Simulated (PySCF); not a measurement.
## How methods differ on the ionisation energy of Bk⁵⁴⁺

Bk⁵⁴⁺ [Kr] 4d7 (4F) → Bk⁵⁵⁺ [Kr] 4d6 (5D), as a difference of total energies. Computed with PySCF 2.14 in an even-tempered Gaussian basis (18 s from 7.4 bohr⁻², ratio 2.5; 14 p from 9.7 bohr⁻², ratio 2.5; 8 d from 9.7 bohr⁻², ratio 2.5; 4 f from 45 bohr⁻², ratio 2.7; 3 g from 68 bohr⁻², ratio 2.7), with scalar relativity by spin-free X2C-1e. The calculations carry no spin-orbit coupling.

| method | ionisation energy (eV) |
| --- | --- |
| UHF | 3339.0 |
| M06-L | 3341.7 |
| revPBE | 3341.3 |

Spin-orbit coupling is strong in these open shells (close to jj coupling). The scalar numbers leave it out and a first-order estimate fails, so it can dominate the gap to the real levels.

Breit and QED terms and the two-electron picture change are absent.

For comparison: 3315 ± 5 eV (theoretical estimate listed by NIST; NIST Atomic Spectra Database, ionization energies).
